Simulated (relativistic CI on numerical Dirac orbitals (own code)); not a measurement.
Method of calculation: Dirac-Coulomb-Breit CI, separate exchange-only KLI orbitals for each configuration, QED by a radiative potential, unscaled Slater integrals (own radial code, finite nucleus).

The strongest absorption lines from the ground level of an ion, among the configurations computed and to levels below about 255 eV (vacuum wavelength in Å, gf): 49.924 (17), 49.966 (1.6), 50.023 (18), 50.085 (0.88), 50.126 (8.2), 50.221 (1.6), 61.955 (1.3), 63.862 (1.3).

(1) Which ion is it?
A. Db³²⁺
B. Hs³⁵⁺
C. Hs³³⁺
D. Fl⁴¹⁺

## Answers

(1) B. Hs³⁵⁺ has 73 electrons and the ground level 5s2 5p6 5d5 2D_5/2; the strongest line goes to 5s2 5p6 5d4 5f 4D°_7/2. The pattern of lines fixes the number of electrons, and along that sequence the line energies rise steadily with the charge (about as its square where n changes within one kind of shell, about linearly where n is kept but much faster in heavy ions where fine structure, which grows about as Z⁴, sets the gap, and irregularly where shells cross), which fixes Z. Configurations outside the model, such as inner-shell arrays, can give stronger lines. At this charge energies of transitions that change n are usually good to better than 1 %, and those within a shell (Δn = 0) to a few per cent. Terms inside the open d or f shell come out 10 to 20 % too wide with unscaled integrals.

LS names give the leading component of a level, which can be under half, so a name can repeat, a term be missing and a line seem to break the LS rules.

Cost: the run behind this took 1 s of wall time on one thread of Intel Xeon 6975P-C (Granite Rapids). The host was shared with other jobs, which can slow a run.
